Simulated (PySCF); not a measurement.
Someone meant to run CASSCF(4,6)/def2-SVP (PySCF) on ClIPb, singlet, at a GFN2-xTB geometry (such geometries of metal compounds can be far from the true shape) (core potentials on I, Pb).

The PySCF input:
```python
from pyscf import gto, scf, mcscf
import numpy

mol = gto.Mole()
mol.atom = '''
    Pb    0.33978541    0.38791665    0.77405376
    Cl    1.26082929    2.11354659   -0.78229894
    I    -0.93012268   -1.27810298   -0.94666654
'''
mol.basis = 'def2-svp'
mol.ecp = {'I': 'def2-svp', 'Pb': 'def2-svp'}
mol.verbose = 4
mol.build()

mf = scf.RHF(mol)
mf.kernel()
mc = mcscf.CASSCF(mf, 4, 6)
mc.fix_spin_(ss=0.0)
mc.kernel()
occ = numpy.linalg.eigvalsh(mc.fcisolver.make_rdm1(mc.ci, mc.ncas, mc.nelecas))[::-1]
ss = mc.fcisolver.spin_square(mc.ci, mc.ncas, mc.nelecas)[0]
print('natural occupations', occ.round(4), ' <S^2>', round(ss, 4))
```

The log (banner, timings and long lists left out):

```
PySCF version 2.14.0

[INPUT] verbose = 4
[INPUT] num. atoms = 3
[INPUT] num. electrons = 64
[INPUT] charge = 0
[INPUT] spin (= nelec alpha-beta = 2S) = 0
[INPUT] symmetry False subgroup None
[INPUT] Mole.unit = angstrom
[INPUT] Symbol           X                Y                Z      unit          X                Y                Z       unit  Magmom
[...]
nuclear repulsion = 242.188996795739
number of shells = 28
number of NR pGTOs = 158
number of NR cGTOs = 70
basis = def2-svp
ecp = {'I': 'def2-svp', 'Pb': 'def2-svp'}

******** <class 'pyscf.scf.hf.RHF'> ********
method = RHF
initial guess = minao
damping factor = 0
level_shift factor = 0
DIIS = <class 'pyscf.scf.diis.CDIIS'>
diis_start_cycle = 1
diis_space = 8
diis_damp = 0
SCF conv_tol = 1e-09
SCF conv_tol_grad = None
SCF max_cycles = 50
direct_scf = True
direct_scf_tol = 1e-13
Set gradient conv threshold to 3.16228e-05
Initial guess from minao.
init E= -891.109590725631
[...]
cycle= 1 E= -946.0089273194  delta_E= -54.9  |g|=  2.8  |ddm|= 14.9
[...]
cycle= 2 E= -946.785106753632  delta_E= -0.776  |g|= 1.89  |ddm|= 7.06
[...]
cycle= 3 E= -947.888825756992  delta_E= -1.1  |g|= 0.375  |ddm|= 3.24
[...]
cycle= 4 E= -947.945135982329  delta_E= -0.0563  |g|= 0.132  |ddm|= 0.981
[...]
cycle= 5 E= -947.9521499231  delta_E= -0.00701  |g|= 0.0319  |ddm|= 0.215
[...]
cycle= 6 E= -947.953026422742  delta_E= -0.000876  |g|= 0.01  |ddm|= 0.0983
[...]
cycle= 7 E= -947.953186402162  delta_E= -0.00016  |g|= 0.00359  |ddm|= 0.0436
[...]
cycle= 8 E= -947.953208636776  delta_E= -2.22e-05  |g|= 0.00116  |ddm|= 0.0178
[...]
cycle= 9 E= -947.953210594858  delta_E= -1.96e-06  |g|= 0.000207  |ddm|= 0.00622
[...]
cycle= 10 E= -947.953210632821  delta_E= -3.8e-08  |g|= 5.08e-05  |ddm|= 0.000745
[...]
cycle= 11 E= -947.95321063538  delta_E= -2.56e-09  |g|= 1.6e-05  |ddm|= 0.000154
[...]
cycle= 12 E= -947.953210635736  delta_E= -3.56e-10  |g|= 6.09e-06  |ddm|= 5.58e-05
[...]
Extra cycle  E= -947.953210635783  delta_E= -4.64e-11  |g|= 3.03e-06  |ddm|= 1.59e-05
converged SCF energy = -947.953210635783

******** <class 'pyscf.mcscf.mc1step.CASSCF'> ********
CAS (3e+3e, 4o), ncore = 29, nvir = 37
max_cycle_macro = 50
max_cycle_micro = 4
conv_tol = 1e-07
conv_tol_grad = None
orbital rotation max_stepsize = 0.02
orbital rotation threshold for CI restart = 0.01
augmented hessian ah_max_cycle = 30
augmented hessian ah_conv_tol = 1e-12
augmented hessian ah_linear dependence = 1e-14
augmented hessian ah_level shift = 1e-08
[...]
CASCI E = -947.954200089471  S^2 = 0.0000000
[...]
macro iter  23 (  7 JK    2 micro), CASSCF E = -947.964324617652  dE = -9.21287904e-06  S^2 = 0.0000000
               |grad[o]|=0.000236  |grad[c]|=0.00651  |ddm|=2.47e-05  |maxRot[o]|=0.0697
macro iter  24 (  7 JK    2 micro), CASSCF E = -947.964334241211  dE = -9.62355830e-06  S^2 = 0.0000000
               |grad[o]|=0.000227  |grad[c]|=0.00791  |ddm|=9.86e-05  |maxRot[o]|=0.0697
macro iter  25 (  7 JK    2 micro), CASSCF E = -947.964343855739  dE = -9.61452861e-06  S^2 = 0.0000000
               |grad[o]|=0.000265  |grad[c]|=0.00969  |ddm|=4.87e-05  |maxRot[o]|=0.0698
macro iter  26 (  7 JK    2 micro), CASSCF E = -947.964352163340  dE = -8.30760052e-06  S^2 = 0.0000000
               |grad[o]|=0.000236  |grad[c]|=0.0104  |ddm|=8.37e-05  |maxRot[o]|=0.0673
macro iter  27 (  7 JK    2 micro), CASSCF E = -947.964358181006  dE = -6.01766646e-06  S^2 = 0.0000000
               |grad[o]|=0.000244  |grad[c]|=0.00833  |ddm|=9.07e-05  |maxRot[o]|=0.0698
macro iter  28 (  7 JK    2 micro), CASSCF E = -947.964362003112  dE = -3.82210544e-06  S^2 = 0.0000000
               |grad[o]|=0.000197  |grad[c]|=0.00588  |ddm|=0.000102  |maxRot[o]|=0.0698
macro iter  29 (  7 JK    2 micro), CASSCF E = -947.964364264007  dE = -2.26089514e-06  S^2 = 0.0000000
               |grad[o]|=0.000212  |grad[c]|=0.00309  |ddm|=0.000219  |maxRot[o]|=0.0699
macro iter  30 (  4 JK    1 micro), CASSCF E = -947.964364614217  dE = -3.50209916e-07  S^2 = 0.0000000
               |grad[o]|=8.88e-05  |grad[c]|=0.000254  |ddm|=3.49e-05  |maxRot[o]|= 0.02
macro iter  31 (  5 JK    1 micro), CASSCF E = -947.964365045260  dE = -4.31043532e-07  S^2 = 0.0000000
               |grad[o]|=0.000123  |grad[c]|=0.000533  |ddm|=8.26e-05  |maxRot[o]|=0.0355
macro iter  32 (  7 JK    2 micro), CASSCF E = -947.964366688145  dE = -1.64288485e-06  S^2 = 0.0000000
               |grad[o]|=0.000342  |grad[c]|=0.00237  |ddm|=0.000201  |maxRot[o]|=0.0436
macro iter  33 (  5 JK    1 micro), CASSCF E = -947.964366762568  dE = -7.44231556e-08  S^2 = 0.0000000
               |grad[o]|=0.000121  |grad[c]|=4.32e-05  |ddm|=3.37e-05  |maxRot[o]|=0.00408
1-step CASSCF converged in  33 macro (289 JK  72 micro) steps
CASSCF canonicalization
Density matrix diagonal elements [1.99954536 1.99509419 1.97459845 0.030762  ]
CASSCF energy = -947.964366762568
CASCI E = -947.964366762568  E(CI) = -7.90979726472801  S^2 = 0.0000000
natural occupations [1.9999 1.9996 1.9698 0.0308]  <S^2> 0.0
```

Question: Why isn't this the intended calculation, and what should change?

Answer: The numbers of orbitals and electrons are swapped; PySCF takes orbitals first. The run ends without an error, but with the wrong result: -947.96437 Eh against -947.98142 Eh for the correct input (10.70 kcal/mol). Mend: CASSCF(mf, 6, 4).
```diff
 mf.kernel()
-mc = mcscf.CASSCF(mf, 4, 6)
+mc = mcscf.CASSCF(mf, 6, 4)
 mc.fix_spin_(ss=0.0)
```
